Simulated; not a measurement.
Input (r2SCAN/def2-TZVPD):

Input:
```yaml
crystal:
  periodic: [false, false, false]
  atoms:
    - {symbol: V, position_ang: [0.03109478, -0.28629231, 0.32098959]}
    - {symbol: O, position_ang: [-0.02814155, -1.69519833, -0.40872760]}
    - {symbol: O, position_ang: [0.69115200, 1.26315759, -0.32339931]}
    - {symbol: O, position_ang: [-0.75240796, 1.25513114, -0.19071815]}
basis:
  gaussian:
    orbitals: def2-TZVPD
hamiltonian:
  xc: {name: r2SCAN}
total_charge: 1
magnetization: {spin_polarized: true, initial_magnetization: 2}
```

End of the output:

```
integrals: 0.09 GiB planned
1005 factors; their error is unknown
mean field: 0.81 GiB planned
mean field evaluation 1: about -31802.5484 eV, gradient 6.9e1 eV
mean field evaluation 2: about -31470.9619 eV, gradient 3.0e2 eV
mean field evaluation 4: about -31791.2175 eV, gradient 8.0e1 eV
mean field evaluation 8: about -31817.4805 eV, gradient 1.9e-1 eV
mean field evaluation 16: about -31817.4806 eV, gradient 8.9e-5 eV
mean field -31817.48058107 eV, -1169.2708446916 hartree, gradient 7.0e-6 eV, S^2 2.025530; 1 other end points of the search recorded, 0 dependent functions left out
reference -31817.48060736 eV, -1169.2708456576 hartree; 24, 22 occupied and 144, 146 virtual orbitals, 1005 factors
Total energy: -31817.48060736 eV, -1169.2708456576 hartree
```

This state (charge 1, triplet) is run at the relaxed geometry of the species with charge 0 and multiplicity 2.
